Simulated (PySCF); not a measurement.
Q: Write Cartesian coordinates for `Cc1cc(cnp1)C` as optimised with PBE0-D3(BJ)/def2-SVP.

A: 
```
atom  x, y, z in Å
C1    -2.3929   -0.9777    0.1556
C2    -1.2789    0.0187    0.0308
C3    -1.5747    1.3591   -0.2921
N4    -0.7048    2.3404   -0.3964
P5     0.9248    2.1931   -0.1790
C6     1.1457    0.5014    0.1902
C7     2.5307   -0.0279    0.4317
C8     0.0460   -0.3607    0.2534
H9    -2.0482   -1.9995   -0.0586
H10   -2.8076   -0.9779    1.1779
H11   -3.2209   -0.7423   -0.5286
H12   -2.6306    1.6161   -0.4759
H13    3.2755    0.7814    0.4672
H14    2.5862   -0.5817    1.3825
H15    2.8323   -0.7219   -0.3703
H16    0.2345   -1.4159    0.4936
```

Any rigid rotation of these coordinates is as good. Atoms count from 1 in this order. Of the pairs four or more bonds apart, H9···H16 is among the closest relative to their van der Waals radii: 2.42 Å, 101 % of the sum of Bondi's values. P5 (phosphorus bonded to C and N) is bent (angle 103.8°). The C–C distances run from 1.396 Å (C2–C8, aromatic) to 1.502 Å (C6–C7, drawn single), a spread of 0.106 Å. The 8 heavy atoms lie in one plane (0.011 Å rms).

Bonds between heavy atoms (Å): C1–C2 1.500, C2–C3 1.410, C3–N4 1.315, N4–P5 1.651, P5–C6 1.746, C6–C7 1.502, C6–C8 1.399, C2–C8 1.396.

Method used: PBE0-D3(BJ)/def2-SVP geometry optimisation, gas phase in PySCF 2.14.0.

Not checked by PBE0-D3(BJ)/def2-SVP frequencies.

The PBE0-D3(BJ)/def2-SVP geometry optimisation behind this (16 atoms in its input) took 63 s of wall time on one thread of Arm Neoverse V2, with a peak memory of 0.63 GiB. The host was shared with other jobs.
